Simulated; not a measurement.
Values are calculated unless marked as measured or tabulated.
The nuclear charge of neutral bohrium is varied continuously with 107 electrons held in [Rn] 5f14 6d5 7s2. Code: a radial shooting solver on a logarithmic mesh with Libxc functionals. Model: scalar-relativistic Kohn-Sham, r2SCAN, spin-polarised, spherical densities, finite nucleus; open shells are filled with parallel spins first (spin-orbit coupling, left out, can overturn this in heavy ions); meta-GGA in the generalised Kohn-Sham scheme; Fermi nuclear charge, rms radius 5.97 fm (estimated from 0.836 A^(1/3) + 0.57 fm). By the Hellmann-Feynman theorem dE/dZ = E(electron-nucleus)/Z, the electronic potential at the nucleus (averaged over a nucleus of fixed radius). The scalar-relativistic energy here is not variational (the density holds large components alone), so the two differ by a part that grows with Z.

Z       E (hartree)  E(electron-nucleus)/Z (hartree)  HOMO  e(HOMO) (eV)  <r> HOMO (bohr)
106.75  -41226.9460                         -1012.03    6d        -3.548            2.222
107     -41485.1709                         -1016.66    6d        -5.704            2.146
107.25  -41744.6043                         -1021.31    7s        -7.747            2.997
107.5   -42005.2515                         -1025.98    7s        -9.794            2.897
107.75  -42267.1179                         -1030.67    7s       -11.947            2.809
108     -42530.2093                         -1035.38    7s       -14.200            2.729

The central difference of E at Z = 107 is -1035.317 hartree, to compare with the third column; the second derivative is -19.3 hartree.

Run times: 6 timed runs behind this took 0.33 to 0.36 s of wall time each (median 0.34 s), on one thread (processor not recorded).
